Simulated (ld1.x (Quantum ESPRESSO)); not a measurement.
# Pseudopotential generation for strontium: TM, LDA (PZ), scalar-relativistic.

| Item | Value |
| --- | --- |
| Element | Sr |
| Generator | ld1.x (Quantum ESPRESSO) 7.5 |
| Type | norm-conserving Troullier–Martins (Kleinman–Bylander form) |
| Functional | LDA (PZ) |
| Relativity | scalar-relativistic |
| Frozen core | [Ar] 3d10 |
| Valence charge | 10 |
| Reference configuration | 4s2 4p6 4d0 5s0.5 5p0 (charge +1.5) |
| Partial waves | 4s (bound): rc 2.35 bohr; 4p (bound): rc 1.45 bohr; 4d (bound, empty): rc 1.90 bohr |
| Local potential | the d channel |
| Core correction | a·sin(br)/r model core, default radius (core density twice the valence density) |

Occupied shells without a wave of their own: 5s. They enter only through the test configuration that unscreens the potential, and ld1.x also counts them in the model core charge.

All-electron outer shells of the reference configuration (LDA (PZ), scalar-relativistic, ld1.x):

| shell | level (eV) | outermost node (bohr) | outermost maximum (bohr) |
| --- | --- | --- | --- |
| 3d | -138.43 | – | 0.38 |
| 4s | -50.97 | 0.59 | 1.19 |
| 4p | -32.82 | 0.61 | 1.32 |
| 5s | -11.21 | 1.63 | 3.28 |
| 4d | -10.15 | 0.65 | 1.96 |
| 5p | -7.83 | 1.90 | 4.00 |

Results:

```json
{
  "Cutoffs needed": "45 Ry and 90 Ry (the cutoffs (Ry, on a coarse ladder) from which the occupation-weighted sum of valence levels, in a spherical-Bessel basis at the reference potential, stays within 10 and 1 mRy of its value at 400 Ry)",
  "Ghost test": "no extra level below or beside the all-electron valence levels (s, p, d, f tested) (spherical-Bessel basis up to 400 Ry, 20 bohr box)",
  "Largest excitation error": "+559 meV (all-electron minus pseudo) for 4s1 4p6 4d0 5s2 5p0, out of 7 test configurations"
}
```

The potential misses its own reference levels by up to 0.4 eV. ld1.x takes every shell without a wave as core, so the model core holds the 5s electrons as well and exchange and correlation see them twice. This cancels in the reference configuration, but the file is broken for other ones, and its errors say nothing about a proper core correction.

Generation and tests took about 1.5 s on one core of a shared server CPU.
